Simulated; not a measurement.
Species: Am II. Configuration: [Rn] 5f7 7s1. All-electron calculation, scalar-relativistic Kohn-Sham, PBE, spin-polarised, spherical densities, finite nucleus; open shells are filled with parallel spins first (spin-orbit coupling, left out, can overturn this in heavy ions); Fermi nuclear charge, rms radius 5.9048 fm. Program: a radial shooting solver on a logarithmic mesh with Libxc functionals.

Normalised radial functions P(r) = r R(r), r in bohr:

```
   r/bohr * 5d down (the largest magnitude, 1.12, reaches the edge; | marks zero)
 0.003051                             *
 0.004891                             *
 0.007905                             *
  0.01267                             |*
  0.02048                             | *
   0.0331                             |    *
  0.05306                             |        *
  0.08575                             |           *
   0.1386                             |  *
   0.2222              *              |
   0.3591                     *       |
   0.5756                             |                       *
   0.9303                             |                          *
    1.503                             |       *
     2.41                             |*
    3.895                             *
    6.295                             *
    10.09                             *
```

5d down: eigenvalue -114.72 eV, 2 radial nodes at r = 0.149, 0.405 bohr, <r> = 0.823 bohr, 90 % of the charge inside 1.20 bohr.

Time and hardware: the run behind this took 0.36 s of wall time on one thread (processor not recorded).
